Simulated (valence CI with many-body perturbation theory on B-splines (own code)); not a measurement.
Results of a calculation; reference values are marked as such.
## Sensitivity of CI+MBPT for Bk LXVI

Method: configuration interaction combined with many-body perturbation theory (CI+MBPT): four valence electrons over a frozen Dirac-Fock core [Ar] 3d10, a basis of 6 s, 6 p, 5 d, 3 f, 1 g functions for each j, with the one-electron correlation potential Σ1, the two-electron term Σ2, the three-electron term Σ3, Breit, model QED; selected CI, second order for the rest, scaled by the run's own slope (own B-spline code, finite nucleus).

No measured spectrum was set against this ion. As an estimate, large intervals hold to a few tenths of a per cent, small ones and those within an open d or f shell to about a per cent.

The reference run has the lowest level (4s^2 4p1/2^2) J=0 and an ionisation energy of 4945.21 eV. Its largest variational space holds 10000 state functions.

Levels are named by their leading jj configuration (3d3/2^4 stands for four electrons in 3d with j = 3/2), which in mixed levels can hold well under half, so a name can repeat and another be missing.

Changed runs:
A. three-electron term on → off
B. hole-hole ladder in Σ2 on → off
C. Davidson tolerance 2e-05 → 0.0003
D. scale of Σ1 1 → 0 (bad on purpose)

Excitation energies of the reference run in cm⁻¹, and shifts in cm⁻¹:

```tsv
Level	Reference	A	B	C	D
(4s^2 4p1/2 4p3/2) J=1	3312560	-186	-121	0	-4536
(4s^2 4p1/2 4p3/2) J=2	3361860	-82	-85	0	-4535
(4s 4p1/2^2 4p3/2) J=2	4624690	-424	-100	0	-2830
(4s 4p1/2^2 4p3/2) J=1	4793830	-216	-25	0	-2778
(4s^2 4p1/2 4d3/2) J=2	5221090	-350	-140	0	-1355
(4s^2 4p1/2 4d3/2) J=1	5452080	+84	-30	0	-1481
(4s^2 4p1/2 4d5/2) J=2	6010890	-184	-126	0	-3091
(4s^2 4p1/2 4d5/2) J=3	6024510	-124	-106	0	-3096
(4s 4p1/2^2 4d3/2) J=1	6548050	-521	-107	0	+340
(4s 4p1/2^2 4d3/2) J=2	6596530	-395	-79	0	+306
(4s^2 4p3/2^2) J=2	6713820	-159	-150	0	-9045
(4s^2 4p3/2^2) J=0	6822390	+40	-46	0	-9069
Ionisation energy (eV)	4945.21	+0.19	-0.043	0	-2.31
```

No effect on these energies: C.

Run times: 5 timed runs behind this needed 17 to 18 s of wall time each (median 17 s), on one thread of Intel Xeon 6975P-C (Granite Rapids). The hosts were shared with other jobs.
